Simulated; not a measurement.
Reaction (hydrogen abstraction from a Te–H bond): `OB(O)[TeH]` + `F[C](F)F`• → `OB(O)[Te]`• + `FC(F)F`

Calculated with an electronic-structure code (gas phase, PBE0-D4/def2-TZVP geometries, no zero-point term in ΔE). CCSD(T)/CBS adds triple-zeta CCSD(T) − MP2 to the extrapolated MP2 energy (def2 sets, frozen cores). This one scheme is used for every species. Functionals use def2-TZVPP. No spin–orbit coupling; open shells (•) take unrestricted orbitals. def2 core potentials past Kr. For Te outer-core shells are correlated without core-valence functions, which leaves a few kJ/mol of doubt a bond. One conformer a species, not always the lowest.

| level | ΔE (kJ/mol) |
| --- | --- |
| r2SCAN0 | -156.4 |
| CCSD(T)/def2-TZVPP | -170.1 |

Question: What does CCSD(T)/CBS give? (An estimate is asked.)

Answer: Computed: -165.8 kJ/mol. The listed levels differ from it by 9.4, -4.3 kJ/mol.

Largest T1 diagnostic among the species: 0.014.

From BLYP to BHLYP (50 % exact exchange), in def2-TZVPP and without D4, ΔE moves by −18.7 kJ/mol. At CCSD(T), def2-SVP lies −12.4 kJ/mol from the extrapolated value and def2-TZVPP −4.3 kJ/mol.

CCSD(T)/CBS has its own doubt, a few kJ/mol and more with outer-core shells, so smaller differences from it don't rank the levels.

Wall-clock times of runs on species here (4 to 7 atoms): PBE0-D4/def2-TZVPP single point (4 runs), 0.65 to 6.5 s each; CCSD(T)/def2-TZVPP single point (4 runs), 4.3 s to 3.1 min each. They ran on 2 to 4 threads of Arm Neoverse V2 (where recorded). Some hosts were shared with other jobs. The program was a development build.
